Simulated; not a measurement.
All-electron atom: Ra in [Rn] 7s2. All-electron calculation, non-relativistic Kohn-Sham, exchange-only PBE, spin-polarised, spherical densities, point nucleus; relativity is left out, which matters for an element this heavy. Program: a radial shooting solver on a logarithmic mesh with Libxc functionals.

Unscreened Slater integrals over Kohn-Sham orbitals (cm^-1). They are taken over the spin-up orbitals.

integral    value
F0(7s,7s)   36805
F0(7s,6p)   46106
G1(7s,6p)  3034.0
F0(7s,6s)   46664
G0(7s,6s)  1679.9
F0(7s,5d)   48459
G2(7s,5d)  1133.5
F0(6p,6p)   91756
F2(6p,6p)   50108
F0(6p,6s)   97506
G1(6p,6s)   66304
F0(6p,5d)  113090
F2(6p,5d)   35214
G1(6p,5d)  9718.4
G3(6p,5d)  9444.7
F0(6s,6s)  104820
F0(6s,5d)  126400
G2(6s,5d)   14985
F0(5d,5d)  200330
F2(5d,5d)  106410
F4(5d,5d)   72280

Timing: the calculation behind this needed 0.42 s of wall time on one thread (processor not recorded).
